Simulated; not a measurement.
`BB[SiH3]` + `O[SiH](O)/C=C\[SiH2]F` → `BB[SiH2]F` + `O[SiH](O)/C=C/[SiH3]`  (redistribution)

Isolated molecules relaxed with PBE0-D4/def2-TZVP; ΔE leaves out vibrations. CBS: MP2 limit from def2 TZ/QZ plus the TZ coupled-cluster correction, frozen cores. Double bonds are as drawn, so ΔE can hold a change between cis and trans. DFT in def2-TZVPP. B3LYP here is the variant with VWN-RPA as its local correlation; programs differ in this. One conformer a species, not always the lowest.

| level | ΔE (kcal/mol) | difference from CCSD(T)/CBS |
| --- | --- | --- |
| PBE-D4 | 3.3 | 0.3 |
| r2SCAN-D4 | 3.4 | 0.4 |
| ωB97X-V | 3.1 | 0.1 |
| B2PLYP | 2.2 | -0.8 |
| r2SCAN | 3.2 | 0.2 |
| B3LYP | 1.5 | -1.5 |
| HF/def2-TZVPP | 0.3 | -2.7 |
| MP2/def2-TZVPP | 3.1 | 0.1 |
| SCS-MP2/def2-TZVPP | 2.5 | -0.5 |
| CCSD/def2-TZVPP | 2.7 | -0.3 |
| CCSD(T)/def2-TZVPP | 3.1 | 0.1 |
| HF/def2-QZVPP | 0.1 | -2.9 |
| MP2/def2-QZVPP | 3.0 | 0.0 |
| SCS-MP2/def2-QZVPP | 2.3 | -0.7 |
| HF/CBS(def2) | 0.1 | -2.9 |
| MP2/CBS(def2) | 3.0 | 0.0 |
| CCSD(T)/CBS | 3.0 | 0 |

Largest T1 diagnostic among the species: 0.015.

The D4 term adds +1.5 kcal/mol with B3LYP and +0.8 kcal/mol with PBE0; it sums over pairs of atoms, weighted by their polarisabilities, and B3LYP, whose exchange is more repulsive, gets the larger term. In def2-TZVPP, CCSD(T) changes the Hartree–Fock value by +2.9 kcal/mol (the triples alone add +0.5 kcal/mol) and MP2 changes it by +2.9 kcal/mol.

CCSD(T)/CBS has its own doubt, a few kJ/mol and more with outer-core shells, so smaller differences from it don't rank the levels.

Wall-clock times of runs on species here (9 to 14 atoms): PBE-D4/def2-TZVPP single point (4 runs), 1.4 to 63 s each on 2 threads, plus one NVIDIA H100 GPU for 2 of the runs; PBE0-D4/def2-TZVP vibrational analysis (2 runs), 47 s to 1.8 min each on 2 threads. They ran on various AMD EPYC, Arm Neoverse and Intel Xeon processors. The hosts and some GPUs were shared, and the program was a development build.
